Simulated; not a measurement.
`[BH2][GaH][CH3]` + `C[NH][ZnH]` → `B[N](C)[ZnH]` + `[CH3][GaH2]`  (cleavage of the B–Ga bond)

Gas-phase electronic energies from the program, PBE0-D4/def2-TZVP geometries. CCSD(T)/CBS is the MP2 limit (def2-TZVPP, def2-QZVPP) plus CCSD(T) − MP2 in def2-TZVPP, frozen cores. DFT in def2-TZVPP. For Ga outer-core shells are correlated without core-valence functions, which leaves a few kJ/mol of doubt a bond. Scalar relativity is left out up to krypton.

```csv
level,ΔE (eV)
PBE-D4,-1.82
r2SCAN-D4,-1.86
ωB97M-V,-1.89
HF/CBS(def2),-1.84
```

(1) What does CCSD(T)/CBS give? (Best estimate.)

Largest T1 diagnostic among the species: 0.016.

Results:

(1) The program gave: -1.82 eV. The listed levels differ from it by 0.00, -0.04, -0.07, -0.02 eV.

In def2-TZVPP, CCSD(T) changes the Hartree–Fock value by −0.05 eV (the triples alone add −0.03 eV) and MP2 by −0.10 eV. The D4 term adds −0.04 eV with B3LYP and −0.02 eV with PBE0; it sums over pairs of atoms, weighted by their polarisabilities, and B3LYP, whose exchange is more repulsive, gets the larger term.

B3LYP here is the variant with VWN-RPA as its local correlation; programs differ in this.

Wall times of runs on species here (7 to 10 atoms): PBE-D4/def2-TZVPP single point (4 runs), 1.4 to 2.1 s each on 2 to 4 threads; PBE0-D4/def2-TZVP vibrational analysis (3 runs), 51 s to 1.7 min each on 2 threads. They ran on various AMD EPYC and Intel Xeon processors (where recorded). Some hosts were shared, so the times are rough. The program was a development build.
